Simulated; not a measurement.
A set of 12 reactions (ligand exchange), with CCSD(T)/CBS values in kJ/mol:

```tsv
reaction	ΔE
`[F][Sn][O][SiH3]` + `OC(F)F` → `FC(F)O[SiH3]` + `[OH][Sn][F]`	32.0
`[CH3][GeH2][CH]=N` + CH₃SH → `C[S][GeH2][CH3]` + `C=N`	-66.2
`CBC#CCC` + `CCS` → `CBSCC` + `C#CCC`	-41.9
`CC[NH][GeH3]` + `BO` → `B[O][GeH3]` + `CCN`	-21.0
`B/C=C/C` + `CN[SiH2][SiH3]` → `BN(C)[SiH2][SiH3]` + `C=CC`	-121.7
`CC(=O)OBF` + `C=C(N)[SiH3]` → `C=C([SiH3])NBF` + `CC(=O)O`	-22.8
`CBS[SiH2]C` + `NCF` → `C[SiH2]NCF` + `CBS`	13.0
`[CH3][GaH2]` + `[SiH3]CS` → `[SiH3]C[S][GaH2]` + CH₄	-119.8
`FCB(Cl)O[SiH3]` + `OC1[SiH2]S1` → `[SiH3]OC1[SiH2]S1` + `OB(Cl)CF`	19.7
`C[SiH2]BN` + NH₃ → `NBN` + `C[SiH3]`	-108.0
`CN([SiH3])[SiH2]O` + `O[SiH]1C=C1` → `O[SiH2]O[SiH]1C=C1` + `CN[SiH3]`	-48.3
`FC1([SiH3])COC1` + `CC[Si]O` → `CC[Si]O[SiH3]` + `FC1COC1`	-112.9
```

Gas-phase electronic energies from the program, PBE0-D4/def2-TZVP geometries. CBS: MP2 limit from def2 TZ/QZ plus the TZ coupled-cluster correction, frozen cores. This one scheme is used for every species. DFT in def2-TZVPP. B3LYP here is the variant with VWN-RPA as its local correlation; programs differ in this. def2 core potentials past Kr. For Ga, Ge, Sn outer-core shells are correlated without core-valence functions, which leaves a few kJ/mol of doubt a bond. Scalar relativity is left out up to krypton. One conformer a species, not always the lowest.

(1) Give the mean, mean absolute and largest difference (level minus CCSD(T)/CBS, kJ/mol) for: PBE-D4, r2SCAN-D4, PBE0-D4, B3LYP-D4, ωB97X-V, r2SCAN, PBE0, HF/def2-TZVPP, MP2/def2-TZVPP, CCSD/def2-TZVPP, HF/def2-QZVPP, MP2/def2-QZVPP, SCS-MP2/def2-QZVPP, MP2/CBS(def2). (Estimate.)

The largest T1 diagnostic in the set is 0.018, for `[OH][Sn][F]` (customary mark 0.02).

CCSD(T)/CBS is a level of theory with its own doubt, and the functionals carry their triple-zeta basis error, so these figures describe this set and don't rank the functionals.

Answers

(1) The program gave:
| level | mean | mean absolute | largest |
| --- | --- | --- | --- |
| PBE-D4 | 3.0 | 5.5 | 16.9 |
| r2SCAN-D4 | 0.3 | 3.0 | 7.0 |
| PBE0-D4 | 1.7 | 3.3 | 7.8 |
| B3LYP-D4 | -0.7 | 3.2 | 8.1 |
| ωB97X-V | 0.3 | 2.3 | 4.4 |
| r2SCAN | 0.3 | 3.2 | 7.8 |
| PBE0 | 2.1 | 3.2 | 9.9 |
| HF/def2-TZVPP | -3.0 | 13.9 | -29.2 |
| MP2/def2-TZVPP | -1.1 | 2.1 | -6.2 |
| CCSD/def2-TZVPP | -0.4 | 3.0 | -5.5 |
| HF/def2-QZVPP | -3.2 | 14.6 | -31.3 |
| MP2/def2-QZVPP | -1.1 | 2.1 | -6.3 |
| SCS-MP2/def2-QZVPP | -1.4 | 2.8 | -7.8 |
| MP2/CBS(def2) | -1.0 | 2.4 | -6.0 |

Wall-clock times of runs on species here (4 to 15 atoms): PBE-D4/def2-TZVPP single point (48 runs), 0.3 to 17 s each on 2 to 4 threads, plus one NVIDIA H100 GPU for 2 of the runs; r2SCAN-D4/def2-TZVPP single point (48 runs), 0.6 to 20 s each on 2 to 4 threads, plus one NVIDIA H100 GPU for 2 of the runs; CCSD(T)/def2-QZVPP single point (7 runs), 4.8 to 86 s each on 2 to 4 threads, plus one NVIDIA H100 GPU for one of the runs; PBE0-D4/def2-TZVP vibrational analysis (35 runs), 1.7 s to 4.5 min each on 2 to 4 threads, plus one NVIDIA H100 GPU for one of the runs. They ran on various AMD EPYC, Arm Neoverse and Intel Xeon processors (where recorded). Some hosts and some GPUs were shared, and the program was a development build.
